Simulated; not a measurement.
Input (RPA@PBE/def2-TZVPP):

Input:
```yaml
crystal:
  periodic: [false, false, false]
  atoms:
    - {symbol: Cs, position_ang: [-0.00000000, -0.00000000, -0.69879311]}
    - {symbol: Cl, position_ang: [0.00000000, 0.00000000, 2.26080125]}
basis:
  gaussian:
    orbitals: def2-TZVPP
hamiltonian:
  xc: pbe
magnetization: {spin_polarized: false}
correlation: {method: rpa, electrons: outside_noble_gas}
```

End of the output:

```
WARN dft: RAYON_NUM_THREADS=1 ignored (pool sized by the plan → 1); use --threads N
Functional definition: PBE
integrals: 0.03 GiB planned
468 factors; integrals over basis functions are off by at most 1.3e-3 eV
mean field: 0.20 GiB planned
mean field evaluation 1: about -13066.5452 eV, gradient 2.6e1 eV
mean field evaluation 2: about -13066.5450 eV, gradient 2.7e1 eV
mean field evaluation 4: about -13068.6503 eV, gradient 6.4e0 eV
mean field evaluation 8: about -13068.7394 eV, gradient 3.3e-1 eV
mean field evaluation 16: about -13068.7397 eV, gradient 5.9e-5 eV
mean field evaluation 32: about -12999.6926 eV, gradient 6.0e1 eV
mean field -13068.73970669 eV, -480.2673259111 hartree, gradient 3.1e-6 eV, S^2 0.000000; 0 other end points of the search recorded, 0 dependent functions left out
9 core orbitals not correlated, not the lowest: weight in the atoms' cores, before any rotation towards them, 0.926 or more for the frozen orbitals, at most 0.068 for the correlated occupied ones
reference -13046.16029501 eV, -479.4375478364 hartree; 4, 4 occupied and 65, 65 virtual orbitals, 468 factors
Total energy: -13055.04232869 eV, -479.7639565540 hartree
```
